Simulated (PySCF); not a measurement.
Magnetic shielding above rings: a mixed set.

NICS = −σ at a ghost point: NICS(0) at the centroid of the ring atoms, NICS(1) 1 Å to either side along the normal of their mean plane, zz for the tensor component along that normal. Level: GIAO PBE0/pcSseg-1 (PySCF, non-relativistic, gas phase) on the GFN2-xTB geometries, one conformer each. Atom numbers follow the mapped SMILES.

Question: Order these rings by mean NICS(1)zz, lowest (most negative) first (ppm).
A. ring C3–P4–C5–O6–C7 in `[CH2:1]=[CH:2][c:3]1[p:4][cH:5][o:6][c:7]1[CH:8]1[CH2:9][CH2:10]1`
B. ring C2–C3–P4–C5–C6–C8 in `[CH3:1][c:2]1[cH:3][p:4][cH:5][c:6]([CH3:7])[c:8]1[CH:9]=[O:10]`
C. ring C5–N6–C7–N8–N10 in `[CH3:1][O:2][C:3](=[O:4])[c:5]1[n:6][cH:7][n:8]([SiH3:9])[n:10]1`
D. ring C5–C6–O7–C8 in `[F:1][C@@H:2]1[O:3][CH2:4][C@@:5]12[CH2:6][O:7][C@@H:8]2[F:9]`
E. ring C6–C7–C8–O9–C10 in `[CH:1]#[C:2][P:3]([CH2:4][CH3:5])[c:6]1[cH:7][cH:8][o:9][cH:10]1`
F. ring C3–C4–Si5–N8 in `[H]/[N:1]=[CH:2]\[C@@H:3]1[CH2:4][Si@H:5]([CH2:6][F:7])[NH:8]1`
G. ring C5–C6–C7–O8–C9 in `[F:1][CH:2]([F:3])[O:4][C@H:5]1[CH:6]=[CH:7][O:8][CH2:9]1`

Answer: C (-31.6), E (-26.1), B (-23.5), A (-20.2), G (-4.7), F (2.0), D (4.2).

| SMILES | ring | NICS(0) | NICS(1) | NICS(1)zz | HOMA | rms pucker (Å) | ring atoms with four or more neighbours |
| --- | --- | --- | --- | --- | --- | --- | --- |
| COC(=O)c1ncn([SiH3])n1 | 5-membered ring with 3 N; formal bonds all aromatic | -12.8 | -12.4 | -31.6 | 0.93 | 0.00 | 0 |
| C#CP(CC)c1ccoc1 | 5-membered ring with O; formal bonds all aromatic | -11.6 | -10.3 | -26.1 | 0.47 | 0.00 | 0 |
| Cc1cpcc(C)c1C=O | 6-membered ring with P; formal bonds all aromatic | -6.6 | -10.0 | -23.5 | 0.90 | 0.00 | 0 |
| C=Cc1pcoc1C1CC1 | 5-membered ring with O and P; formal bonds all aromatic | -9.5 | -9.5 | -20.2 | 0.44 | 0.00 | 0 |
| FC(F)O[C@H]1C=COC1 | 5-membered ring with O; formal bonds 1 double, 4 single | -4.7 | -3.2 | -4.7 | – | 0.02 | 2 |
| [H]/N=C\[C@@H]1C[Si@H](CF)N1 | 4-membered ring with N and Si; formal bonds all single | -5.1 | -1.7 | 2.0 | – | 0.05 | 3 |
| F[C@@H]1OC[C@@]12CO[C@@H]2F | 4-membered ring with O; formal bonds all single | -0.8 | 0.1 | 4.2 | – | 0.02 | 3 |

NICS(0) gives another order. The isotropic NICS(1) gives the same order. Over the 4 rings with a HOMA value its correlation coefficient with NICS(1)zz is -0.59. HOMA uses Krygowski's 1993 parameters; it is left out where a ring has a four-coordinate atom, a triple bond, no multiple bond or a kind of bond without parameters. NICS(1) and NICS(1)zz are means over the two faces.

Cost: 7 timed runs behind this (PBE0/pcSseg-1 NMR shielding; inputs of 15 to 19 atoms) needed 28 s to 2 min of wall time each (median 73 s), on one thread of various Arm Neoverse and Intel Xeon processors (where recorded). Some machines were shared, so the times are rough.
